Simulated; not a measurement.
C$_{2}$H$_{4}$AlN (`[CH]1=N[CH2][AlH]1`). Charge 0, multiplicity 1.

```xyz
8

C     0.3914   -0.8042   -1.0022
N    -0.1508   -1.1689    0.1007
C    -0.4757   -0.0009    0.9583
Al    0.3370    1.0775   -0.4778
H     0.6683   -1.5769   -1.7207
H     0.0061   -0.1058    1.9337
H    -1.5526    0.0347    1.1414
H     0.7763    2.5443   -0.9335
```

(1) What are the harmonic wavenumbers in cm⁻¹ at PBE0-D4/def2-TZVP (finite differences of forces, unscaled)? (Estimate.)

(2) Is this a minimum?

(3) Give the ideal-gas thermochemistry at 298.15 K and 1 bar (rigid rotor, harmonic oscillator; point group Cs, symmetry number 1).

(4) And at 400, 500, 600, 800 and 1000 K?

(5) Rotational constants (cm⁻¹)?

## Answers

(1) The calculation gave: 19, 407, 481, 524, 650, 659, 779, 896, 932, 1136, 1155, 1267, 1437, 1602, 1875, 3070, 3111, 3117.

(2) Yes, all 18 modes are real.

(3) Zero-point energy 138.3 kJ/mol; H(298) − E = 153.9 kJ/mol; entropy 306.7 J/(mol·K), of which translation 161.7, rotation 101.7, vibration 43.4; G(298) − E = 62.4 kJ/mol. Modes under 100 cm⁻¹ are hindered rotations or soft bends, so the harmonic entropy is rough.

(4) 
| T (K) | H − E (kJ/mol) | S (J/mol/K) | G − E (kJ/mol) |
| --- | --- | --- | --- |
| 400 | 162.5 | 331.5 | 29.9 |
| 500 | 172.5 | 353.7 | -4.4 |
| 600 | 183.7 | 374.1 | -40.8 |
| 800 | 208.9 | 410.2 | -119.3 |
| 1000 | 236.7 | 441.2 | -204.5 |

(5) 0.3838, 0.2341, 0.1494.

Wall times of runs on this molecule (8 atoms): PBE0-D4/def2-TZVP relaxation, 64 s; PBE0-D4/def2-TZVP vibrational analysis, 1.8 min. They ran on 2 threads of Arm Neoverse V1. The hosts were shared, and the program was a development build.
